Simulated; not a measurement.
A geometry optimisation was started from the structure below. W(O)2(OH)2 (intended: bonds 2 H–O, 4 O–W), flat 2D drawing taken as the geometry.

```xyz
7

W     -0.0001     0.2395     0.0000
O     -0.0001     2.0192     0.0000
O     -0.0001    -1.5403     0.0000
O     -1.7798     0.2395     0.0000
H     -2.2634    -0.5981     0.0000
O      1.7796     0.2395     0.0000
H      2.2638    -0.5992     0.0000
```
Charge 0, spin multiplicity 3.

Task: Describe the outcome of relaxing it with PBE0/def2-TZVP with def2 ECPs, unrestricted.

Result: After 8 energy evaluations the energy has fallen by 59.8 kJ/mol and the intended bonds are there. The end point (C2v): first-order saddle, 183i cm⁻¹. The lowest imaginary mode moves mainly H7, H5, O3, O2, O6. The symmetry of the start probably held the run here.
Followed downhill from there, the structure relaxes by a further 143.3 kJ/mol and now the bonds are those of the previous point (now against before: O–W 1.69/1.87/1.91/1.92 against 1.73/1.81/1.90 Å; sorted bond angles differing by up to 60°, perhaps another electronic state). The end point (C1): minimum.

Final geometry:
```xyz
7

W     -0.1382     0.3930    -0.1761
O      0.0461     1.8672    -0.9915
O      0.5969    -1.0586    -1.1993
O     -1.8339     0.1683     0.5907
H     -2.2425    -0.5646     1.0548
O      1.4291    -0.1704     0.7598
H      2.1422    -0.6348     0.2984
```

Another start of this set ends 0.98 kJ/mol lower at this level (same bonds; that end against this one: another conformation, H–O–W–O torsions 0/19/87/131/134/141° against 24/43/44/83/137/176°; C1). At the end point <S²> = 2.01. Spin–orbit coupling is left out, which matters for heavy atoms. The multiplicity was held at 3, which is an excited state: this d⁰ W(VI) molecule has a closed-shell singlet ground state, which was not computed here. Bonds are judged by distance (1.2 times the sum of covalent radii, 1.32 for bridging hydrogen, 1.5 where pieces are held stiffly; atoms across a flat four-ring of two O, N, S or halogen bridges, and doubly bridged s-block atoms, are not joined).
